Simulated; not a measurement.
Results of a calculation; reference values are marked as such.
All-electron atom: U46+ in [Kr] 4d10. Level of theory: scalar-relativistic Kohn-Sham, BLYP, spin-polarised, spherical densities, finite nucleus; Fermi nuclear charge, rms radius 5.8571 fm (a radial shooting solver on a logarithmic mesh with Libxc functionals).

Normalised radial functions P(r) = r R(r), r in bohr:

```
   r/bohr * 4s (the largest magnitude, 2.16, reaches the edge; | marks zero)
 0.001511                             |    *
 0.001952                             |     *
 0.002521                             |      *
  0.00323                             |      *
 0.004173                             |       *
  0.00539                             |       *
 0.006963                             |      *
 0.008995                             |     *
  0.01153                             |   *
  0.01489                             |*
  0.01923                         *   |
  0.02484                     *       |
  0.03184                  *          |
  0.04113                  *          |
  0.05312                      *      |
  0.06862                             |  *
  0.08864                             |            *
   0.1136                             |                *
   0.1467                             |         *
   0.1895                     *       |
   0.2448     *                       |
   0.3138  *                          |
   0.4053           *                 |
   0.5236                      *      |
   0.6763                           * |
   0.8736                             *
    1.119                             *
    1.446                             *
```

4s: eigenvalue -3276.2 eV, 3 radial nodes at r = 0.0155, 0.0642, 0.171 bohr, <r> = 0.302 bohr, 90 % of the charge inside 0.428 bohr.

The calculation behind this needed 0.22 s (wall time) on one thread (processor not recorded).
